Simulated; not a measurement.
The numbers below are computed, except where a source is named.
The neodymium ion Nd57+, configuration [He] 2s1.

Level of theory: Dirac Kohn-Sham, LDA (Slater exchange, Perdew-Wang correlation), spin-unpolarised, spherical densities, point nucleus (a radial shooting solver on a logarithmic mesh with Libxc functionals).

Energy parts (eV):
total: -114259.86
kinetic: 127320.55
electron-nucleus: -243538.41
Hartree: 3054.70
exchange-correlation: -1096.70

Orbitals (lengths in bohr, moments of r in powers of bohr; <r^-3> diverges for s and p1/2):
orbital,occ.,eigenvalue (eV),<r^-3>,<r^4>,<1/r>
1s1/2,2,-49669.76,-,1.487e-06,66.25
2s1/2,1,-12228.12,-,0.0001903,16.67

The highest occupied level is 2s1/2 at -12228.1 eV. For comparison, the ionisation energy in NIST's Atomic Spectra Database is 12341.7 eV (theoretical). In exact Kohn-Sham theory the highest level is minus the ionisation energy, but local and semilocal functionals leave it too shallow, through self-interaction and a potential that decays too fast; potentials with the right tail come closer. The density falls to 0.001 e/bohr^3 at r = 0.33 bohr. Summed over all electrons, <r^2> = 0.01214 bohr^2, which gives a Langevin (diamagnetic) susceptibility term of -0.00962 x 10^-6 cm^3/mol.

Beside tabulated values, note that spin-unpolarised runs miss the spin-polarisation part of the exchange energy of open shells.

Time and hardware: the run behind this took 0.02 s of wall time on one thread (processor not recorded).
